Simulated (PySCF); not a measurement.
**Correlation energy of Cm²⁺ (curium, charge +2)**

[Rn] 5f7 7p1, high-spin 9P determinant (an excited configuration). Computed with PySCF 2.14 in cc-pVDZ-X2C (9s8p6d4f1g, 100 functions), with the spin-free X2C one-electron Hamiltonian (Gaussian nucleus). Frozen: [Kr] 4d10 4f14; 34 electrons correlated.

MP2 pair energies summed by pair of shells (mhartree):

| pair | energy | share (%) |
| --- | --- | --- |
| 5f-6p | -168.35 | 19.5 |
| 5d-5f | -145.48 | 16.8 |
| 5d-5d | -102.00 | 11.8 |
| 6p-6p | -98.27 | 11.4 |
| 5d-6p | -91.84 | 10.6 |
| 5f-5f | -88.07 | 10.2 |
| 5p-5d | -27.55 | 3.2 |
| 5f-6s | -26.08 | 3.0 |
| 5d-6s | -25.13 | 2.9 |
| 6s-6p | -24.57 | 2.8 |
| 6p-7p | -13.60 | 1.6 |
| 5p-5f | -12.10 | 1.4 |
| 5p-5p | -7.23 | 0.8 |
| 5f-7p | -6.78 | 0.8 |
| 5p-6p | -6.52 | 0.8 |
| 5s-5d | -4.12 | 0.5 |
| 6s-6s | -3.88 | 0.4 |
| 5p-6s | -3.86 | 0.4 |
| 5s-5p | -2.41 | 0.3 |
| 5d-7p | -2.02 | 0.2 |
| 5s-5f | -1.86 | 0.2 |
| 5s-6p | -0.61 | 0.1 |
| 6s-7p | -0.53 | 0.1 |
| 5s-5s | -0.46 | 0.1 |
| 5s-6s | -0.17 | 0.0 |
| 5p-7p | -0.11 | 0.0 |
| 5s-7p | -0.01 | 0.0 |

Total MP2 correlation energy: -863.60 mhartree.

Same-spin part -367.80 and opposite-spin part -495.80 mhartree; SCS-MP2 scales them by 1/3 and 6/5 to -717.56 mhartree.

This basis was not built for core-valence correlation, so the inner-shell part is incomplete.
